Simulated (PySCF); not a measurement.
## Electronic structure of Rn⁺ (radon, charge +1) at the PBE level

Configuration: [Xe] 4f14 5d10 6s2 6p5, 2P determinant. All numbers are calculated (PySCF 2.14, a scalar-relativistic core potential, in aug-cc-pVQZ-PP with ECP60MDF (7s7p5d3f2g, 92 functions)).

| Quantity | Value |
| --- | --- |
| Total energy | -288.2856 hartree |
| One-electron energy | -491.1082 hartree |
| Hartree (Coulomb) energy | 223.2199 hartree |
| Exchange-correlation energy | -20.3974 hartree |
| ⟨S²⟩ | 0.7524 |
| ⟨L²⟩ | 2.020 |
| Sum of ⟨r⟩ | 33.25 bohr |
| Sum of ⟨r²⟩ | 58.52 bohr² |
| Traceless quadrupole moment −½Σ⟨3z² − r²⟩ along its main axis | 2.10 e·bohr² |

```csv
shell,electrons,mean orbital energy (eV),spread (eV),"rms radius, mean of both spins (bohr)"
5s α,1,-208.18,0,0.825
5s β,1,-208.08,0,0.825
5p α,3,-138.02,0.660,0.931
5p β,3,-137.93,0.508,0.931
5d α,5,-55.431,0.777,1.15
5d β,5,-55.281,0.513,1.15
6s α,1,-30.924,0,1.95
6s β,1,-30.256,0,1.95
6p α,3,-16.322,1.166,2.49
6p β,2,-15.599,0,2.49
```

Energies and moments cover only the electrons outside the core potential. Spin-orbit coupling, absent here, splits the open shell strongly.
